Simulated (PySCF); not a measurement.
# TDDFT excited states: C4H8F2OSi

Compound: C4H8F2OSi.
Geometry (GFN2-xTB, Å), atoms numbered from 1 in this order:
```
atom  x, y, z in Å
F1    -0.8026    0.8619    1.8600
C2    -1.1619    0.7187    0.5394
F3    -2.3345    1.4189    0.4359
C4    -1.3933   -0.7555    0.2160
O5    -0.4018   -1.2456   -0.6503
C6     0.9052   -1.2531   -0.0931
C7     1.6032    0.0989   -0.2892
Si8    0.2468    1.3998   -0.6016
H9    -1.4366   -1.3449    1.1430
H10   -2.3388   -0.8596   -0.3204
H11    1.4377   -2.0531   -0.6130
H12    0.8472   -1.5094    0.9712
H13    2.2827    0.0533   -1.1379
H14    2.2050    0.3442    0.5848
H15   -0.2734    1.4138   -1.9653
H16    0.6076    2.7205   -0.0909
```

Level of theory: TDDFT B3LYP/def2-SVPD, vertical, gas phase, core orbitals frozen in the response in PySCF.

```tsv
state	λ (nm)	E (eV)	f	main configurations (H = HOMO, L = LUMO)
S1	182.9	6.78	0.0070	H→L (97%)
S2	177.5	6.98	0.0073	H→L+1 (97%)
S3	167.4	7.41	0.019	H→L+3 (83%), H→L+2 (10%)
S4	162.6	7.62	0.021	H-1→L (83%)
S5	161.6	7.67	0.032	H→L+2 (77%)
S6	159.4	7.78	0.0046	H-1→L+1 (71%), H→L+4 (12%)
S7	158.0	7.84	0.059	H→L+4 (78%), H-1→L+1 (10%)
S8	155.0	8.00	0.012	H→L+5 (76%), H→L+6 (9%)
```

Triplets, Tamm–Dancoff:

```tsv
state	E (eV)	λ (nm)	main configurations (H = HOMO, L = LUMO)
T1	6.55	189.3	H→L (85%)
T2	6.80	182.3	H→L+1 (90%)
T3	7.07	175.4	H→L+3 (66%), H→L+2 (12%)
```

The lowest singlet lies at 6.78 eV (183 nm, vacuum ultraviolet) and is weak; its leading configuration is HOMO→LUMO (97%). The strongest level in the table is S7 at 7.84 eV (158 nm, f = 0.059). Löwdin shares by element: HOMO oxygen 37%, carbon 24% or more, fluorine 7% or more (atoms not listed hold the other 33%); LUMO silicon 29%, hydrogen 19% or more, carbon 12% or more (atoms not listed hold the other 41%). The listed states span 1.22 eV, and the widest gap between neighbours is 0.42 eV (S2 to S3). Orbital energies (eV): HOMO-3 -9.25, HOMO-2 -9.03, HOMO-1 -8.42, HOMO -7.64, LUMO 0.06, LUMO+1 0.26, LUMO+2 0.83. The oscillator strengths of these states sum to 0.162; summed over the whole spectrum of an exact calculation they would give the number of electrons, 72 (Thomas–Reiche–Kuhn). No computed singlet lies in the visible range (380 to 750 nm); the lowest, at 183 nm, stands 3.52 eV above its violet end (3.26 eV). The window holds the lowest 8 singlets.

One conformer stands for the species.

Time and hardware: the TDDFT B3LYP/def2-SVPD run behind this (16 atoms in its input) needed 34 s of wall time on one thread (processor not recorded).
